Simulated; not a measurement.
Computed with an electronic-structure code on PBE0-D4/def2-TZVP structures; ΔE is electronic, products minus reactants. CBS: MP2 limit from def2 TZ/QZ plus the TZ coupled-cluster correction, frozen cores. Functionals use def2-TZVPP. B3LYP here is the variant with VWN-RPA as its local correlation; programs differ in this. Each species was taken in one conformer, which may not be the lowest.

Reaction (ligand exchange at a B–O bond): `BOCO[SiH3]` + `O[SiH](S)Cl` → `BO[SiH](S)Cl` + `OCO[SiH3]`

`BOCO[SiH3]`:

Z-matrix (Å, degrees):
```
C
O 1 1.412
O 1 1.381 2 110.5
H 1 1.096 2 106.6 3 120.7
H 1 1.094 2 110.0 3 -119.4
B 2 1.345 1 121.7 3 107.8
Si 3 1.657 1 123.5 2 58.5
H 6 1.201 2 119.9 1 2.5
H 6 1.195 2 116.9 1 -178.1
H 7 1.483 3 111.9 1 -79.4
H 7 1.481 3 105.5 1 161.2
H 7 1.488 3 109.4 1 42.0
```

`O[SiH](S)Cl`:

Cartesian coordinates in Å:
```
O 1.045 0.879 0.988
Si 0.244 -0.299 0.201
S -0.265 0.411 -1.738
Cl -1.483 -0.853 1.166
H 0.633 1.744 1.047
H 1.140 -1.466 0.201
H -1.316 -0.416 -1.864
```

`BO[SiH](S)Cl`:

Z-matrix (Å, degrees):
```
Si
O 1 1.635
Cl 1 2.046 2 111.7
S 1 2.115 2 104.9 3 -120.9
H 1 1.473 2 108.4 3 117.5
B 2 1.352 1 138.3 3 7.3
H 4 1.345 1 92.9 2 175.1
H 6 1.199 2 120.1 1 -2.0
H 6 1.197 2 117.3 1 178.2
```

`OCO[SiH3]`:

Cartesian coordinates in Å:
```
O 0.598 0.159 -2.224
C 0.721 0.113 -0.849
O -0.540 -0.071 -0.256
Si -0.781 -0.301 1.355
H 0.038 0.907 -2.452
H 1.172 1.035 -0.450
H 1.378 -0.737 -0.631
H -2.240 -0.465 1.539
H -0.054 -1.510 1.830
H -0.292 0.870 2.137
```

(1) Is it downhill or uphill in electronic energy at CCSD(T)/CBS, and by how much? (An estimate is asked.)

(2) What do these levels give: r2SCAN-D4, PBE0, B3LYP, HF/def2-TZVPP, MP2/def2-TZVPP, SCS-MP2/def2-TZVPP, HF/def2-QZVPP, MP2/def2-QZVPP, SCS-MP2/def2-QZVPP, HF/CBS(def2), MP2/CBS(def2), CCSD/CBS(def2)? (An estimate is asked.)

Largest T1 diagnostic among the species: 0.013.

Results:

(1) Computed: Uphill: ΔE = +16.9 kJ/mol.

(2) The calculation gave: r2SCAN-D4 17.6, PBE0 16.7, B3LYP 16.0, HF/def2-TZVPP 9.0, MP2/def2-TZVPP 17.4, SCS-MP2/def2-TZVPP 15.9, HF/def2-QZVPP 8.5, MP2/def2-QZVPP 17.3, SCS-MP2/def2-QZVPP 15.8, HF/CBS(def2) 8.5, MP2/CBS(def2) 17.4, CCSD/CBS(def2) 15.5 kJ/mol.

In def2-TZVPP, CCSD(T) changes the Hartree–Fock value by +7.9 kJ/mol (the triples alone add +1.5 kJ/mol) and MP2 changes it by +8.4 kJ/mol.

Wall-clock times of runs on species here (7 to 12 atoms): PBE0-D4/def2-TZVPP single point (4 runs), 1.1 to 4.2 s each; r2SCAN-D4/def2-TZVPP single point (4 runs), 1.6 to 6.5 s each; MP2/def2-QZVPP single point (4 runs), 6.5 to 26 s each; PBE0-D4/def2-TZVP relaxation (4 runs), 12 to 45 s each; CCSD(T)/def2-TZVPP single point (4 runs), 30 s to 2.2 min each; PBE0-D4/def2-TZVP vibrational analysis (3 runs), 1.8 to 3.2 min each. They ran on 2 to 4 threads of various AMD EPYC and Arm Neoverse processors (where recorded). Some hosts were shared with other jobs. The program was a development build.
